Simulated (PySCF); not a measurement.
# The second ionisation energy along the noble gases

All values are computed (PySCF 2.14, energy differences of UHF-based or UKS calculations, no spin-orbit coupling). Values in eV. The last column holds reference values (NIST; (s) semi-empirical, (t) theoretical, else measured). Unmarked ones compare directly (S terms, centres of terms, or small fine structure); those marked * lie between the lowest fine-structure levels and include a spin-orbit shift.

```csv
element,configurations,UHF,LDA,r2SCAN,SCS-MP2 (valence),CCSD (valence),CCSD(T) (valence),reference
"He (aug-cc-pVQZ-DK, spin-free X2C)",1s1 → no electrons,54.421,52.835,54.425,n/a,n/a,n/a,54.418 (t)
"Ne (aug-cc-pVQZ-DK, spin-free X2C)",[He] 2s2 2p5 → [He] 2s2 2p4,39.249,41.425,41.116,40.885,40.800,40.836,40.963 *
"Ar (aug-cc-pVQZ-DK, spin-free X2C)",[Ne] 3s2 3p5 → [Ne] 3s2 3p4,26.358,27.819,27.656,27.497,27.462,27.505,27.630 *
"Kr (aug-cc-pVQZ-DK, spin-free X2C)",[Ar] 3d10 4s2 4p5 → [Ar] 3d10 4s2 4p4,23.229,24.622,24.422,24.213,24.216,24.256,24.360 *
"Xe (aug-cc-pVQZ-DK3, spin-free X2C)",[Kr] 4d10 5s2 5p5 → [Kr] 4d10 5s2 5p4,20.072,21.391,21.112,20.946,20.968,21.008,20.975 (s) *
"Rn (aug-cc-pVQZ-DK3, spin-free X2C)",[Xe] 4f14 5d10 6s2 6p5 → [Xe] 4f14 5d10 6s2 6p4,18.843,n/a,n/a,19.669,19.697,19.735,18.99 ± 0.06 (t) *
```

For a one-electron ion UHF is exact up to the basis, with infinite nuclear mass and no QED.

For Rn a determinant mixes LS terms or the coupling is close to jj, so these rows are model values.

"Valence" correlates the outer s and p shells and, in groups 3 to 12 and the f block, the outer d or f shell, open or full, or the next shell where the ion has no valence electron left; the wider scheme adds the next inner shell.
